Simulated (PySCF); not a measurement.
The multiplicity was assumed; other spin states weren't computed. def2 core potentials replace the inner electrons of I, Pt.

B3LYP has the VWN-RPA correlation part, as in Gaussian. Excitations are Tamm–Dancoff values on a coarser integration grid. The basis has no diffuse functions, so Rydberg states are missing or too high.

Cartesian coordinates (Å):
```xyz
31

Pt     0.0054    -0.0026    -0.4142
C      3.4339     2.5094    -0.2166
C      2.6163     1.2533    -0.2907
O      1.3591     1.4665    -0.4199
C      3.2419    -0.0030    -0.2105
C      2.6149    -1.2595    -0.2734
C      3.4311    -2.5154    -0.1809
O      1.3576    -1.4732    -0.4001
H      3.1646     3.1717    -1.0531
H      4.5120     2.3087    -0.2296
H      3.1743     3.0442     0.7113
H      4.3266    -0.0027    -0.0953
H      4.5095    -2.3163    -0.1989
H      3.1725    -3.0349     0.7561
H      3.1594    -3.1907    -1.0061
C     -3.4250     2.5123    -0.3083
C     -2.6067     1.2555    -0.3605
O     -1.3463     1.4677    -0.4558
C     -3.2353    -0.0002    -0.2974
C     -2.6079    -1.2573    -0.3436
C     -3.4274    -2.5125    -0.2730
O     -1.3478    -1.4720    -0.4363
H     -3.1338     3.1737    -1.1381
H     -3.1887     3.0477     0.6256
H     -4.5025     2.3124    -0.3487
H     -4.3227     0.0009    -0.2114
H     -3.1972    -3.0303     0.6723
H     -4.5046    -2.3126    -0.3232
H     -3.1319    -3.1896    -1.0885
I     -0.0326     0.0160     2.4937
I     -0.0686     0.0331     5.3150
```
Charge 0, multiplicity 1.

Problem. Give the S1 excitation (TDA), HOMO–LUMO gap and total energy at the level PySCF with B3LYP-D3(BJ)/def2-SVP // r2SCAN-D4/def2-SVP.

Solution. 
```
Property                    Result
-------------------  -------------
S1 excitation (TDA)        2.16 eV
HOMO–LUMO gap              3.07 eV
total energy         -1405.0359 Ha
```
